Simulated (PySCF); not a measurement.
**From orbital energies to the Hartree-Fock energy**

System: trans-1,3-butadiene (C4H6), singlet, geometry from GFN2-xTB. Level: HF/STO-3G in PySCF. Sums are taken with unrounded values, so a last digit can differ.

Occupied orbital energies (Eh, each doubly occupied): -11.03145, -11.03136, -11.01735, -11.01734, -1.03886, -0.94684, -0.77544, -0.71078, -0.59747, -0.59174, -0.49967, -0.49938, -0.44092, -0.40145, -0.26621. One-electron energy -413.31042 Eh, nuclear repulsion 104.50320 Eh.

Problem. Work out the total energy, and say why twice the sum of orbital energies isn't the electronic energy.

Solution. Twice the sum of the occupied levels is -101.73254 Eh. It holds the one-electron energy once and the electron-electron energy twice, since each pair is counted from both sides: 2Σε = E1 + 2 E2. So E2 = (-101.73254 - (-413.31042))/2 = 155.78894 Eh, and E = E1 + E2 + E_nuc = -153.01828 Eh. PySCF's converged energy is -153.01827 Eh.
